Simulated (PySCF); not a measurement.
**Assignment exercise: C$_{4}$H$_{14}$In$_{2}$O$_{2}$**

Bonds: In1-O4, In1-O10, O4-C5, O4-In7, C5-C6, In7-O10, O10-C11, C11-C12. In1 carries H2, H3; C5 carries H13, H14; C6 carries H15, H16, H17; In7 carries H8, H9; C11 carries H18, H19; C12 carries H20, H21, H22.

Rapidly exchanging positions averaged, no solvent, single conformer, scalar relativity only through the core potential. PBE0-D3(BJ)/def2-SVP geometry; NMR shieldings at PBE0/pcSseg-1 (def2-TZVP on In)/GIAO; PySCF.

References, each an isolated molecule treated in the same way: ¹³C, ¹H vs TMS.

Question: Assign these signals to the numbered atoms. ¹³C{¹H} NMR (computed): δ 64.2 (CH2), 23.9 (CH3).

Answer: 
```tsv
δ (ppm)	atoms	environment	reason
64.2	C5/C11	carbon bonded to C, O, 2 H	–
23.9	C6/C12	carbon bonded to C, 3 H	–
```

Question: Assign these signals to the numbered atoms. ¹H NMR (300 MHz, computed): δ 5.32 (s, 4H), 3.77 (q, 4H), 1.20 (t, 6H).

Answer: 
5.32 → H2/H3/H8/H9, hydrogen on a In bonded to 2 O
3.77 → H13/H14/H18/H19, hydrogen on a carbon bonded to C, O
1.20 → H15/H16/H17/H20/H21/H22, hydrogen on a carbon bonded to C

In is described by an effective core potential, so it has no shielding of its own here; spin–orbit effects on the atoms bonded to it, which can be large, are absent, and the values of these neighbours are rough. Shifts are as computed, not scaled to solution data. Of 1211 compounds with measured shifts, 218 miss one by over three times the rms of a fit or turn the order of signals round; such compounds aren't used in these exercises. No couplings were computed; multiplicities are counted from neighbouring protons, with m where these are inequivalent, close in shift, in a saturated or five-membered ring or joined by F or P, and br s for small geminal =CH2 splittings.

Run time: the PBE0/pcSseg-1 In:def2-TZVP NMR shielding run behind this (22 atoms in its input) needed 3.6 min of wall time on one thread of AMD EPYC, with a peak memory of 1.5 GiB. The host was shared with other jobs.
